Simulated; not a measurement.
Results of a calculation; reference values are marked as such.
Task: The table gives one normalised radial function P(r) = r R(r) (large component) of At36+ in [Kr] 4d10 4f3 (r in bohr). Level of theory: Dirac Kohn-Sham, exchange-only PBE, spin-unpolarised, spherical densities, finite nucleus; open shells fill j = l - 1/2 first; Fermi nuclear charge, rms radius 5.5391 fm (a radial shooting solver on a logarithmic mesh with Libxc functionals).

| r | P |
|---|---|
| 0.001759 | 0.0000 |
| 0.002236 | 0.0000 |
| 0.002842 | 0.0000 |
| 0.003613 | 0.0000 |
| 0.00463 | 0.0000 |
| 0.005886 | 0.0001 |
| 0.007483 | 0.0001 |
| 0.009513 | 0.0003 |
| 0.01209 | 0.0007 |
| 0.0155 | 0.0015 |
| 0.0197 | 0.0036 |
| 0.02504 | 0.0080 |
| 0.03184 | 0.0178 |
| 0.04047 | 0.0382 |
| 0.05186 | 0.0813 |
| 0.06593 | 0.1611 |
| 0.08382 | 0.3019 |
| 0.1066 | 0.5283 |
| 0.1355 | 0.8514 |
| 0.1722 | 1.2424 |
| 0.2207 | 1.6199 |
| 0.2805 | 1.8124 |
| 0.3566 | 1.7075 |
| 0.4533 | 1.3048 |
| 0.5763 | 0.7697 |
| 0.7385 | 0.3161 |
| 0.9388 | 0.0865 |
| 1.193 | 0.0136 |

Which n and l does it have? It may be an empty orbital.

Result: n = 4, l = 3: the number of nodes gives n - l - 1 = 0, the rise at small r points to l (for j = l - 1/2 the large component starts outside the nucleus as r^gamma with gamma = sqrt(l^2 - (Z/c)^2) = 2.94 and the r^(l+1) term takes over further out; the orbital of l - 1 with the same j starts with the same power, but with a larger coefficient, and does not steepen), and the extent must fit the shell. The curve is that of 4f5/2; the two j differ most near the nucleus, where j = l - 1/2 has the larger amplitude, and in heavy atoms j = l - 1/2 is also the more compact. 4f5/2: eigenvalue -1463.9 eV, 0 radial nodes, <r> = 0.345 bohr, 90 % of the charge inside 0.518 bohr.

Run time: the calculation behind this needed 0.12 s on one thread (processor not recorded).
